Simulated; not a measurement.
All-electron atom: Hf I in [Xe] 4f14 5d2 6s2. Calculated with a radial shooting solver on a logarithmic mesh with Libxc functionals: scalar-relativistic Kohn-Sham, exchange-only B88, spin-unpolarised, spherical densities, point nucleus.

Local quantities along the radius. ELF = 1/(1 + alpha^2) is the electron localisation function; alpha = (tau - tau_W)/tau_unif compares the Pauli kinetic energy density with that of the uniform gas; r v_xc is r times the local exchange-correlation potential (hartree bohr). tau is taken from the large components.

r (bohr),ELF,alpha,r v_xc
0.001131,0.999,0.02385,-0.1377
0.001571,0.999,0.02590,-0.1620
0.002163,0.999,0.02938,-0.1940
0.003003,0.999,0.03553,-0.2361
0.004168,0.998,0.04654,-0.2875
0.005787,0.995,0.06763,-0.3468
0.007969,0.988,0.1107,-0.4077
0.01106,0.956,0.2153,-0.4656
0.01536,0.808,0.4878,-0.5093
0.02115,0.469,1.063,-0.5368
0.02936,0.336,1.407,-0.5804
0.04075,0.565,0.8777,-0.7197
0.05612,0.742,0.5894,-0.8575
0.07791,0.573,0.8624,-0.8999
0.1082,0.346,1.376,-0.9169
0.1501,0.639,0.7518,-1.137
0.2068,0.674,0.6954,-1.192
0.287,0.260,1.687,-1.050
0.3984,0.608,0.8024,-1.317
0.5487,0.676,0.6920,-1.373
0.7617,0.384,1.268,-1.169
1.057,0.450,1.106,-1.086
1.456,0.540,0.9236,-0.9805
2.021,0.236,1.797,-0.7731
2.806,0.250,1.733,-0.6812
3.895,0.506,0.9885,-0.6203
5.364,0.326,1.438,-0.4714
7.447,0.034,5.337,-0.3203
10.34,0.001,43.00,-0.2098

On this mesh the ELF has minima near r = 0.029, 0.11, 0.29, 0.89, 2.4 bohr, which separate the shells, and maxima near 0.056 (0.74), 0.18 (0.73), 0.47 (0.71), 1.2 (0.55), 3.9 (0.51).

Timing: the calculation behind this took 0.24 s of wall time on one thread (processor not recorded).
